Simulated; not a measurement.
Final energies of [BaCl]+ ([Cl][Ba+]) in kcal/mol relative to the state "singlet", each level at its own relaxed geometry (unnamed code in def2-TZVP with def2 ECPs; correlated levels with the program's default frozen cores; open shells unrestricted; singlets unrestricted at PBE, unrestricted at r2SCAN, unrestricted at B3LYP (VWN5), unrestricted at PBE0, unrestricted at CCSD(T)). These are local relaxations, not a global search.

The multiplicity alone is fixed; the levels may sit in different spatial states of the open shells.

CCSD(T) started from a stationary point reached with PBE0/def2-TZVP with def2 ECPs, and so inherits that basin.

The structure taken as zero, at frozen-core CCSD(T)/def2-TZVP with def2 ECPs:

```xyz
2

Ba    -0.7638    -0.7658    -0.7239
Cl     0.7638     0.7658     0.7239
```
Charge +1, spin multiplicity 1.

```
state          ends at CCSD(T) as    PBE  r2SCAN  B3LYP (VWN5)   PBE0  CCSD(T)
-------  ------------------------  -----  ------  ------------  -----  -------
singlet  bonds of the start (C∞v)    0.0     0.0           0.0    0.0      0.0
triplet  bonds of the start (C∞v)  108.0   109.2         103.0  107.0      [?]
```

### Question
Estimate the withheld CCSD(T) energies.

### Answer

- triplet, CCSD(T): 102.1

Frozen orbitals beyond the core potentials: 5. Spin–orbit coupling is left out, which matters for heavy atoms.
